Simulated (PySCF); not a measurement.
The aim was a calculation of C₃H₈O₂, charge +1, doublet, at a GFN2-xTB geometry (a state made from the parent by changing its charge; the spin is typed, not shown lowest) with MN15/3-21G (PySCF).

Input for PySCF:
```python
from pyscf import gto, scf, dft

mol = gto.Mole()
mol.atom = '''
C     1.81426179    0.09406184    0.39240456
C     0.44933079    0.41970845   -0.12989931
O    -0.26653974    1.33745720    0.54478004
C    -0.47729955   -1.00567937   -0.14957349
C    -0.47729955   -1.00567937   -0.14957349
O    -1.60068711   -0.83176109   -0.84307436
H     2.43337789    0.99299772    0.30055944
H     1.80659021   -0.18341774    1.44661806
H     2.29308471   -0.69394527   -0.18094597
H     0.42551817    0.67055383   -1.20030474
H     0.04101484    1.49507836    1.45425721
H     0.16087263   -1.72346247   -0.67132052
H    -0.60421294   -1.22951919    0.91565746
H    -2.33618881   -0.42239982   -0.35575692
'''
mol.basis = '3-21g'
mol.charge = 1
mol.spin = 1
mol.verbose = 4
mol.build()

mf = dft.UKS(mol)
mf.xc = 'mn15'
mf.kernel()
```

What the program printed (banner, timings and long lists left out):

```
PySCF version 2.14.0

[INPUT] verbose = 4
[INPUT] num. atoms = 14
[INPUT] num. electrons = 47
[INPUT] charge = 1
[INPUT] spin (= nelec alpha-beta = 2S) = 1
[INPUT] symmetry False subgroup None
[INPUT] Mole.unit = angstrom
[INPUT] Symbol           X                Y                Z      unit          X                Y                Z       unit  Magmom
[INPUT]  1 C      1.814261790000   0.094061840000   0.392404560000 AA    3.428457901363   0.177751116373   0.741537148430 Bohr   0.0
[INPUT]  2 C      0.449330790000   0.419708450000  -0.129899310000 AA    0.849112132434   0.793134022666  -0.245474119670 Bohr   0.0
[INPUT]  3 O     -0.266539740000   1.337457200000   0.544780040000 AA   -0.503687109913   2.527427811328   1.029485073730 Bohr   0.0
[INPUT]  4 C     -0.477299550000  -1.005679370000  -0.149573490000 AA   -0.901965428878  -1.900458578425  -0.282652931595 Bohr   0.0
[INPUT]  5 C     -0.477299550000  -1.005679370000  -0.149573490000 AA   -0.901965428878  -1.900458578425  -0.282652931595 Bohr   0.0
[INPUT]  6 O     -1.600687110000  -0.831761090000  -0.843074360000 AA   -3.024860249022  -1.571800661170  -1.593179643043 Bohr   0.0
[INPUT]  7 H      2.433377890000   0.992997720000   0.300559440000 AA    4.598417769672   1.876493733118   0.567975025753 Bohr   0.0
[INPUT]  8 H      1.806590210000  -0.183417740000   1.446618060000 AA    3.413960716220  -0.346609294987   2.733711940250 Bohr   0.0
[INPUT]  9 H      2.293084710000  -0.693945270000  -0.180945970000 AA    4.333302082328  -1.311366505737  -0.341938326644 Bohr   0.0
[INPUT] 10 H      0.425518170000   0.670553830000  -1.200304740000 AA    0.804112802326   1.267163090478  -2.268247224617 Bohr   0.0
[INPUT] 11 H      0.041014840000   1.495078360000   1.454257210000 AA    0.077506814643   2.825288635164   2.748147841574 Bohr   0.0
[INPUT] 12 H      0.160872630000  -1.723462470000  -0.671320520000 AA    0.304005211638  -3.256872054266  -1.268611924601 Bohr   0.0
[INPUT] 13 H     -0.604212940000  -1.229519190000   0.915657460000 AA   -1.141796977518  -2.323454533997   1.730341823315 Bohr   0.0
[INPUT] 14 H     -2.336188810000  -0.422399820000  -0.355756920000 AA   -4.414757026174  -0.798219974866  -0.672283145719 Bohr   0.0

WARN: Atoms [3 4] have the same coordinates

WARN: Atoms [4 3] have the same coordinates

Traceback (most recent call last):
  File "input.py", line 24, in <module>
  File "site-packages/pyscf/gto/mole.py", line 2624, in build
  File "site-packages/pyscf/gto/mole.py", line 2854, in dump_input
  File "site-packages/pyscf/gto/mole.py", line 2440, in enuc
  File "site-packages/pyscf/gto/mole.py", line 1545, in classical_coulomb_energy
RuntimeError: Ill geometry
```

Task: Diagnose this run.

Result: The line of atom 4 was pasted twice. The program stops before any SCF cycle: `RuntimeError: Ill geometry`. Mend: delete the second copy.
```diff
-C    -0.47729955   -1.00567937   -0.14957349
```
The mended run converges to -267.10746 Eh.
